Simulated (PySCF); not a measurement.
Several species in one continuum solvent.

All values: PBE0/pcSseg-1 (PySCF, non-relativistic), each on one gas-phase PBE0-D3(BJ)/def2-SVP geometry that isn't relaxed in the solvent. The solvent is an IEF-PCM continuum (van der Waals radii × 1.2). Only the electrostatic response of the medium enters. Spin–orbit coupling is left out although an atom past zinc is present.

Question: Order them by E(solvent) − E(gas) in chloroform (ε = 4.711), most negative first (kcal/mol).
A. benzo[b]selenophene, `c1ccc2[se]ccc2c1`
B. `[CH2:1]=[CH:2][O:3][CH2:4][CH2:5][CH2:6][CH3:7]` with C1–C2–O3–C4 0°, C2–O3–C4–C5 -179°, O3–C4–C5–C6 180°, C4–C5–C6–C7 180°
C. `[CH3:1][C:2]([CH3:3])([C:4]#[N:5])[CH2:6][CH:7]([Cl:8])[Cl:9]` with C1–C2–C6–C7 -68°, C2–C6–C7–Cl8 -162°
D. `[CH:1]#[C:2][C:3](=[O:4])[c:5]1[cH:6][cH:7][cH:8][cH:9][cH:10]1` with C2–C3–C5–C6 178°
E. `[CH3:1][C@@:2]1([F:3])[CH2:4][CH2:5][SiH2:6][C@H:7]([C:8]#[N:9])[CH2:10]1` with C1–C2–C4–C5 65°, C2–C4–C5–Si6 56°, C4–C5–Si6–C7 -45°, C5–Si6–C7–C8 170°

Answer: E (-6.4), C (-5.6), D (-4.9), A (-3.2), B (-2.3).

```
                        SMILES  charge  ΔE (kcal/mol)  polarisation term (kcal/mol)  HOMO shift (eV)  dipole gas (D)  dipole solvent (D)  atoms
C[C@@]1(F)CC[SiH2][C@H](C#N)C1       0           -6.4                          -7.4            +0.16            4.81                5.83     22
            CC(C)(C#N)CC(Cl)Cl       0           -5.6                          -6.3            +0.09            3.79                4.61     18
              C#CC(=O)c1ccccc1       0           -4.9                          -5.5            +0.04            3.40                4.25     16
              c1ccc2[se]ccc2c1       0           -3.2                          -3.4            -0.04            0.47                0.58     15
                      C=COCCCC       0           -2.3                          -2.4            -0.08            1.09                1.28     19
```

The polarisation term is half the interaction of the solute with the induced surface charges.

Run times: 10 timed runs behind this (PBE0/pcSseg-1 NMR shielding; inputs of 15 to 22 atoms) took 23 to 94 s of wall time each (median 45 s), on one thread of various Arm Neoverse and Intel Xeon processors (where recorded). Some hosts were shared, so the times are rough.
